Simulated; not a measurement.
The numbers below are computed, except where a source is named.
All-electron atom: the antimony ion Sb8+ in [Kr] 4d7. Code: a radial shooting solver on a logarithmic mesh with Libxc functionals. Model: Dirac Kohn-Sham, OLYP, spin-unpolarised, spherical densities, point nucleus; open shells fill j = l - 1/2 first.

Normalised radial functions P(r) = r R(r) (large component), r in bohr:

r          3d5/2    4d3/2
0.002236  0.0000   0.0000
0.002935  0.0001   0.0001
0.003883  0.0002   0.0002
0.005097  0.0005   0.0003
0.00669   0.0011   0.0006
0.008852  0.0025   0.0014
0.01162   0.0054   0.0028
0.01525   0.0113   0.0057
0.02018   0.0241   0.0118
0.02649   0.0489   0.0233
0.03505   0.0984   0.0460
0.046     0.1866   0.0857
0.06038   0.3373   0.1523
0.07989   0.5819   0.2574
0.1049    0.9146   0.3935
0.1376    1.3076   0.5377
0.1821    1.6736   0.6296
0.239     1.8424   0.5695
0.3138    1.7080   0.2848
0.4151    1.2690  -0.2252
0.5449    0.7335  -0.7692
0.7153    0.3099  -1.1161
0.9464    0.0845  -1.0970
1.242     0.0144  -0.7741
1.63      0.0013  -0.3874
2.157     0.0000  -0.1273
2.832     0.0000  -0.0249
3.717     0.0000  -0.0023
4.918     0.0000  -0.0001

3d5/2: eigenvalue -646.13 eV, 0 radial nodes, <r> = 0.306 bohr, 90 % of the charge inside 0.481 bohr. 4d3/2: eigenvalue -155.27 eV, 1 radial node at r = 0.371 bohr, <r> = 0.920 bohr, 90 % of the charge inside 1.38 bohr.

Time and hardware: the run behind this took 0.14 s of wall time on one thread (processor not recorded).
